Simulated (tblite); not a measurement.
Input of a run (GFN2-xTB geometry optimisation, gas phase (tblite 0.8.0)), started from a force field or distance geometry:
```
{"job": {"kind": "relax", "xc": "GFN2-xTB", "basis": "xTB"}, "charge": 0, "multiplicity": 1}
C     -1.999700    -2.014800    -0.763300
C     -1.389100    -0.822300    -0.764300
C     -0.188400    -0.507700     0.135800
C     -0.561800     0.614100     1.132400
C     -0.797200     1.988900     0.555700
C      1.012700    -0.206200    -0.754200
S      2.537900    -0.109500     0.167500
O      2.616600     1.169400     0.853900
O      2.754800    -1.368500     0.867500
Cl     4.033300    -0.036700    -1.218800
H     -2.859400    -2.191300    -1.419300
H     -1.703200    -2.832500    -0.115500
H     -1.750800    -0.046300    -1.414000
H      0.036700    -1.397700     0.727900
H     -1.469800     0.318100     1.688700
H      0.223700     0.682600     1.912000
H      0.105000     2.386500     0.070600
H     -1.075400     2.685200     1.343300
H     -1.608300     1.988500    -0.178600
H      1.166100    -1.017000    -1.467800
H      0.907400     0.734100    -1.308400
```

Output (eV, eV/Å):
```
step      E/eV     max force
  0    -934.94154    1.682
  1    -935.03272    0.826
  2    -935.05301    0.461
  3    -935.07065    0.364
  4    -935.08474    0.304
  5    -935.09300    0.260
  6    -935.10298    0.255
  7    -935.11239    0.297
  8    -935.12008    0.238
  9    -935.12499    0.220
 10    -935.12861    0.139
 11    -935.13183    0.144
 12    -935.13444    0.110
 13    -935.13619    0.080
 14    -935.13754    0.098
 15    -935.13889    0.104
 16    -935.14036    0.096
 17    -935.14178    0.079
 18    -935.14313    0.095
 19    -935.14453    0.101
 20    -935.14609    0.101
 21    -935.14773    0.092
 22    -935.14919    0.098
 23    -935.15041    0.086
 24    -935.15149    0.067
 25    -935.15238    0.069
 26    -935.15302    0.044
 27    -935.15348    0.042
 28    -935.15388    0.038
 29    -935.15432    0.048
 30    -935.15482    0.046
 31    -935.15542    0.052
 32    -935.15618    0.056
 33    -935.15708    0.074
 34    -935.15807    0.078
 35    -935.15907    0.059
 36    -935.16013    0.066
 37    -935.16132    0.070
 38    -935.16255    0.076
 39    -935.16359    0.064
 40    -935.16443    0.070
 41    -935.16528    0.072
 42    -935.16633    0.072
 43    -935.16760    0.083
 44    -935.16893    0.091
 45    -935.17023    0.074
 46    -935.17159    0.075
 47    -935.17289    0.069
 48    -935.17377    0.074
 49    -935.17398    0.142
 50    -935.17454    0.041
 51    -935.17489    0.038
 52    -935.17572    0.055
 53    -935.17630    0.051
 54    -935.17676    0.044
 55    -935.17705    0.038
 56    -935.17749    0.039
 57    -935.17789    0.045
 58    -935.17831    0.039
 59    -935.17864    0.041
 60    -935.17901    0.045
 61    -935.17948    0.057
 62    -935.17999    0.048
 63    -935.18036    0.039
 64    -935.18059    0.036
 65    -935.18081    0.035
 66    -935.18107    0.043
 67    -935.18131    0.032
 68    -935.18146    0.022
 69    -935.18155    0.024
 70    -935.18163    0.024
 71    -935.18173    0.026
 72    -935.18182    0.018
 73    -935.18187    0.017
 74    -935.18190    0.017
 75    -935.18195    0.016
 76    -935.18199    0.017
 77    -935.18203    0.015
 78    -935.18207    0.013
 79    -935.18211    0.014
 80    -935.18216    0.016
 81    -935.18220    0.012
 82    -935.18222    0.011
 83    -935.18225    0.011
 84    -935.18230    0.016
 85    -935.18237    0.020
 86    -935.18245    0.020
 87    -935.18252    0.018
 88    -935.18259    0.019
 89    -935.18268    0.022
 90    -935.18278    0.024
 91    -935.18285    0.013
 92    -935.18288    0.009
```

Summarise the run.

The energy falls by 0.241 eV over 92 L-BFGS steps, the largest force on an atom goes from 1.68 to 0.009 eV/Å, and the atoms move by 0.234 Å rms after alignment. The bond that changes most is S7=O9 (sulfonyl sulfur to sulfonyl oxygen), which shortens by 0.031 Å. Bonds longer at the end by more than 0.005 Å: 3 of 20; shorter: 14. Among the angles that change most is C6–S7–Cl10, from 106.1° to 100.5°. Among the dihedrals that turn most is H21–C6–S7–O8, from 47° to 28°. The energy never rose by more than 1e-5 eV on the way. The first step brought 38 % of the lowering.

What are the final bond lengths?

C1=C2 1.319 Å, C2–C3 1.505 Å, C3–C4 1.539 Å, C4–C5 1.525 Å, C3–C6 1.519 Å, C6–S7 1.805 Å, S7=O8 1.426 Å, S7=O9 1.426 Å, S7–Cl10 2.044 Å, C1–H11 1.076 Å, C1–H12 1.077 Å, C2–H13 1.081 Å, C3–H14 1.095 Å, C4–H15 1.093 Å, C4–H16 1.092 Å, C5–H17 1.086 Å, C5–H18 1.087 Å, C5–H19 1.087 Å, C6–H20 1.086 Å, C6–H21 1.085 Å. Numbering counts from 1 in the input's order; the species is `C=C[C@H](CC)CS(=O)(=O)Cl`.

On one thread, Arm Neoverse V1 (aarch64), shared host with 32 logical CPUs at a one-minute load of 44, this took 0.99 s wall.

Its GFN2-xTB frequencies are all real (lowest 36 cm⁻¹). One conformer, not necessarily the lowest.

All values are computed, not measured.
